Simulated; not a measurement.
`CC[As]([SiH3])N(C)C` and `CC[AsH][SiH3]` differ in one atom or group.

PBE0-D4/def2-TZVP geometries, multiplicity 1. Each molecule was computed in one conformer, which needn't be the lowest.

Scalar relativity is left out up to krypton.

| property | `CC[As]([SiH3])N(C)C` |
| --- | --- |
| HOMO–LUMO gap (B3LYP/def2-TZVPP) / eV | 5.84 |
| LUMO energy (B3LYP/def2-TZVPP) / eV | -0.13 |
| HOMO energy (ωB97M-V/def2-TZVPP) / eV | -8.34 |
| LUMO energy (ωB97M-V/def2-TZVPP) / eV | 1.85 |
| size of the dipole moment (PBE/def2-TZVPP) / D | 0.96 |
| size of the dipole moment (ωB97M-V/def2-TZVPP) / D | 0.84 |

Question: What does the change do to each property? (Best estimate.)

Answer: the program gave:
```tsv
property	`CC[AsH][SiH3]`	shift
HOMO–LUMO gap (B3LYP/def2-TZVPP) / eV	6.67	0.83
LUMO energy (B3LYP/def2-TZVPP) / eV	-0.13	0.00
HOMO energy (ωB97M-V/def2-TZVPP) / eV	-9.08	-0.74
LUMO energy (ωB97M-V/def2-TZVPP) / eV	1.74	-0.11
size of the dipole moment (PBE/def2-TZVPP) / D	1.15	0.19
size of the dipole moment (ωB97M-V/def2-TZVPP) / D	1.07	0.23
```

Dipoles are sizes alone; their direction can turn.

B3LYP here is the variant with VWN-RPA as its local correlation; programs differ in this.

Positive LUMOs are unbound, so they and the gaps depend on the basis.

Wall-clock times of runs on species here (13 to 21 atoms): PBE0-D4/def2-TZVPP single point (2 runs), 3.8 s each on 4 threads, plus one NVIDIA H100 GPU for one of the runs; PBE0-D4/def2-TZVP vibrational analysis, 3.4 min on 4 threads. They ran on AMD EPYC 7R13 or Arm Neoverse V2. The hosts and some GPUs were shared, and the program was a development build.
